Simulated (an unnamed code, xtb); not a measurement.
# C4H5ClSSi: which of two isomers lies lower

We compare I, `SC1=CC=C[Si@@H]1Cl`, a singlet, with II, `S[Si@@H]1C=CC(Cl)=C1`, a singlet. Both are isolated molecules in the gas phase, relaxed with B3LYP/def2-SVP; the shapes shown needn't be the lowest conformers.

I (Å):

```yaml
atoms:
  - { symbol: C, position_ang: [-1.2617, 1.8826, 0.3944] }
  - { symbol: C, position_ang: [-0.3344, 1.9827, -0.5932] }
  - { symbol: C, position_ang: [0.8874, 1.1573, -0.4338] }
  - { symbol: C, position_ang: [1.0021, 0.3776, 0.6682] }
  - { symbol: Cl, position_ang: [-1.7528, -0.8936, 2.1124] }
  - { symbol: S, position_ang: [-2.7622, 2.7889, 0.4521] }
  - { symbol: Si, position_ang: [-0.5096, 0.7296, 1.6955] }
  - { symbol: H, position_ang: [-3.3730, 2.0355, 1.3965] }
  - { symbol: H, position_ang: [-0.4511, 2.6156, -1.4793] }
  - { symbol: H, position_ang: [1.6529, 1.1970, -1.2177] }
  - { symbol: H, position_ang: [1.8580, -0.2733, 0.8519] }
  - { symbol: H, position_ang: [-0.2640, 1.4122, 2.9930] }
```

II (Å):

| atom | x (Å) | y (Å) | z (Å) |
| --- | --- | --- | --- |
| C | 0.6117 | 0.4180 | 0.3412 |
| C | 1.1023 | 1.5569 | 0.8709 |
| C | 0.1211 | 2.6655 | 1.0511 |
| C | -1.1594 | 2.4581 | 0.6813 |
| Cl | 0.7228 | 4.1532 | 1.7372 |
| S | -2.6176 | -0.4851 | 1.1425 |
| Si | -1.2196 | 0.7125 | 0.0042 |
| H | -2.5911 | -1.5330 | 0.2848 |
| H | -1.5552 | 0.6053 | -1.4446 |
| H | 1.2359 | -0.4609 | 0.1669 |
| H | 2.1421 | 1.7187 | 1.1713 |
| H | -1.9371 | 3.2150 | 0.7829 |

Quicker runs give these differences E(II) − E(I): GFN2-xTB +8.9 kcal/mol; HF/STO-3G +20.0 kcal/mol (at GFN2-xTB geometries); r2SCAN-D4/def2-SVP +12.5 kcal/mol (at GFN2-xTB geometries).

Task: Estimate E(II) − E(I) at the level CCSD(T)/def2-SVP + ΔMP2/def2-TZVPP.

Result: Calculated at CCSD(T)/def2-SVP + ΔMP2/def2-TZVPP: E(II) − E(I) = +12.5 kcal/mol, so structure I lies lower.

The same difference at several levels:

| level | geometry | E(II) − E(I) (kcal/mol) | departure from the last row (kcal/mol) | job, with rough time for the two |
| --- | --- | --- | --- | --- |
| GFN2-xTB | GFN2-xTB | +8.9 | −3.5 | optimisation |
| HF/STO-3G | GFN2-xTB | +20.0 | +7.5 | single point, 1.8 s |
| r2SCAN-D4/def2-SVP | GFN2-xTB | +12.5 | +0.1 | single point, 5.7 s |
| B3LYP/def2-SVP | B3LYP/def2-SVP | +13.2 | +0.7 | optimisation, 74 s |
| HF/def2-SVP | B3LYP/def2-SVP | +14.4 | +2.0 | part of the CCSD(T) run |
| MP2/def2-SVP | B3LYP/def2-SVP | +13.4 | +0.9 | part of the CCSD(T) run |
| CCSD(T)/def2-SVP | B3LYP/def2-SVP | +13.1 | +0.6 | single point |
| CCSD(T)/def2-SVP + ΔMP2/def2-TZVPP | B3LYP/def2-SVP | +12.5 |  | single point, 80 s |

As drawn, II has 1 S–Si, 1 C–Cl in place of 1 C–S, 1 Cl–Si.

The levels shown agree on the order. The largest departure from CCSD(T)/def2-SVP + ΔMP2/def2-TZVPP is that of HF/STO-3G, 7.5 kcal/mol. The last row adds to CCSD(T) the change of the MP2 difference between the two basis sets, here −0.6 kcal/mol.

With thermal terms from frequencies at re-optimised GFN2-xTB minima (ideal gas, soft modes damped towards free rotors, one conformer each, 298.15 K, 1 atm): the zero-point term adds −0.4 kcal/mol; ΔH is +12.2 and ΔG +11.7 kcal/mol.

The correlated steps freeze 19 core orbitals. Programs: unnamed code, xtb 6.7.1; the last row on 2 threads of Intel(R) Xeon(R) Platinum 8488C (Sapphire Rapids) on a shared host.
